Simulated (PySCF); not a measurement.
## Heavy-atom effects in Au(CO)(N(SiH3)2) ([O+]#[C-]->[Au][N]([SiH3])[SiH3], CH6AuNOSi2)

Geometry:
```csv
atom,x (Å),y (Å),z (Å)
Au1,-0.004,-0.003,1.779
C2,-0.032,-0.001,3.674
O3,-0.051,0.000,4.807
N4,0.025,-0.005,-0.202
Si5,0.047,1.512,-1.060
Si6,-0.003,-1.529,-1.049
H7,1.224,1.604,-1.986
H8,0.123,2.647,-0.087
H9,-1.182,1.700,-1.899
H10,-1.208,-1.655,-1.933
H11,-0.025,-2.658,-0.067
H12,1.201,-1.697,-1.928
```

Calculated values (PySCF 2.14 with density-fitted X2C routines): GIAO shieldings, PBE0/pcSseg-1 (x2c-TZVPall-2c with s functions decontracted on Au), no solvent, finite nuclei, PBE0-D3(BJ)/def2-SVP geometry.

Equivalent atoms are averaged.

Isotropic shieldings, SFX2C-1e:
```
               atoms  σ (ppm)
                 Au1     6304
                  O3    -28.7
                  N4    237.5
                  C2      9.9
H7/H8/H9/H10/H11/H12    26.38
```

(1) What does spin–orbit coupling add to each value?

(2) How much does spin–orbit coupling lower the total energy, and what happens to the HOMO–LUMO gap?

Answers

(1) 
| atoms | place against the nearest atom past Zn | spin change | σ, full (ppm) |
| --- | --- | --- | --- |
| Au1 | itself | +4760 | 11065 |
| O3 | 2 bonds away | -3.2 | -31.8 |
| N4 | bonded | -15.5 | 222.0 |
| C2 | bonded | -10.2 | -0.3 |
| H7/H8/H9/H10/H11/H12 | 3 bonds away | -0.07 | 26.31 |

Spin change: spin–orbit X2C less spin-free X2C; at a heavy nucleus it also holds the spin-dependent field terms, which shield all compounds of the element alike (a few ppm at F already). Among H and C the largest spin change is at C2 (bonded): deshielded by 10.2 ppm, so its chemical shift rises against a spin-free estimate.

(2) With screened-nuclear spin–orbit coupling the energy falls by 512.4 eV, nearly all of it in the cores of the heavy atoms; the gap goes from 4.70 to 4.64 eV.

Run times: of two timed runs behind this (inputs of 12 atoms), the shorter needed 1.7 min of wall time and the longer 7.2 min, on one thread of Arm Neoverse V2. The hosts were shared with other jobs.
